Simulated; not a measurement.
The mean radii <r> (bohr) of the occupied orbitals of an atom or ion are listed with their occupations. All-electron calculation, scalar-relativistic Kohn-Sham, exchange-only LDA, spin-polarised, spherical densities, point nucleus. Program: a radial shooting solver on a logarithmic mesh with Libxc functionals.

| orbital | occ. | <r> |
|---|---|---|
| 1s up | 1 | 0.01528 |
| 1s down | 1 | 0.01528 |
| 2s up | 1 | 0.06414 |
| 2s down | 1 | 0.06413 |
| 2p up | 3 | 0.05863 |
| 2p down | 3 | 0.05862 |
| 3s up | 1 | 0.1619 |
| 3s down | 1 | 0.1620 |
| 3p up | 3 | 0.1632 |
| 3p down | 3 | 0.1632 |
| 3d up | 5 | 0.1467 |
| 3d down | 4 | 0.1468 |

Name the element and its charge. Open shells, if any, are filled with parallel spins first.

Answer. Z = 85, astatine, charge +58: At58+ in [Ar] 3d9. The 1s radius gives Z: for a bare nucleus <r> = (2 gamma + 1)/(2Z) with gamma = sqrt(1 - (Z/c)^2), 0.01511 bohr for Z = 85, and screening makes it slightly larger (0.01528 here). The occupations add up to 27, and the charge is Z minus that.

Run time: the calculation behind this needed 0.15 s (wall time) on one thread (processor not recorded).
